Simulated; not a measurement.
The fermium ion Fm+, configuration [Rn] 5f12 7s1.

Calculated with a radial shooting solver on a logarithmic mesh with Libxc functionals: scalar-relativistic Kohn-Sham, LB94 model potential, spin-polarised, spherical densities, finite nucleus; open shells are filled with parallel spins first (spin-orbit coupling, left out, can overturn this in heavy ions); Fermi nuclear charge, rms radius 5.89 fm (estimated from 0.836 A^(1/3) + 0.57 fm).

Energy parts (eV):
| part | energy |
|---|---|
| kinetic | 1156328.78 |
| electron-nucleus | -2432875.66 |
| Hartree | 347465.11 |
(The LB94 potential has no energy functional, so no total or exchange-correlation energy is given.)

Orbitals (lengths in bohr, moments of r in powers of bohr; <r^-3> diverges for s and p1/2; r(90%) holds 90 % of the orbital's charge):
orbital  occ.  eigenvalue (eV)  r(90%)      <r^2>  <r^-3>
1s up       1        -142997.6  0.0224  0.0002043       -
1s down     1        -142997.6  0.0224  0.0002043       -
2s up       1        -27665.33  0.0788   0.003016       -
2s down     1        -27665.33  0.0788   0.003016       -
2p up       3        -22244.67  0.0788   0.002834   68730
2p down     3        -22244.67  0.0788   0.002834   68730
3s up       1        -7181.817   0.191    0.01937       -
3s down     1        -7181.732   0.191    0.01937       -
3p up       3        -5706.137   0.204    0.02153   17220
3p down     3        -5706.027   0.204    0.02153   17220
3d up       5        -4585.031   0.192    0.01808    1760
3d down     5        -4584.957   0.192    0.01808    1760
4s up       1        -1925.260   0.399    0.08807       -
4s down     1        -1925.030   0.399    0.08809       -
4p up       3        -1446.569   0.439     0.1053    4702
4p down     3        -1446.419   0.439     0.1053    4701
4d up       5        -1020.065   0.463     0.1136   446.1
4d down     5        -1019.934   0.463     0.1137   445.9
4f up       7        -588.4037   0.466     0.1072   103.4
4f down     7        -588.2213   0.466     0.1072   103.4
5s up       1        -450.9930   0.797     0.3569       -
5s down     1        -450.8861   0.796     0.3566       -
5p up       3        -296.1067   0.913     0.4635    1228
5p down     3        -295.8193   0.912     0.4628    1231
5d up       5        -150.3652    1.08     0.6273   96.95
5d down     5        -149.8766    1.08     0.6257   97.32
5f up       7         -18.8481    1.77      1.488   11.55
5f down     5         -18.1938    1.80      1.532   11.52
6s up       1         -74.2364    1.77      1.731       -
6s down     1         -73.3826    1.78      1.741       -
6p up       3         -38.5296    2.30      2.839   183.7
6p down     3         -38.0259    2.34      2.911   178.7
7s up       1         -14.2994    4.71      11.91       -
7s down     0         -15.1127    4.64      11.70       -

The highest occupied level is 7s up at -14.299 eV. The configuration is held as typed, so some empty levels lie below it. The density falls to 0.001 e/bohr^3 at r = 4.23 bohr. Spin moment in Bohr magnetons: 3.

Cost: the calculation behind this took 2.2 s of wall time on one thread (processor not recorded).
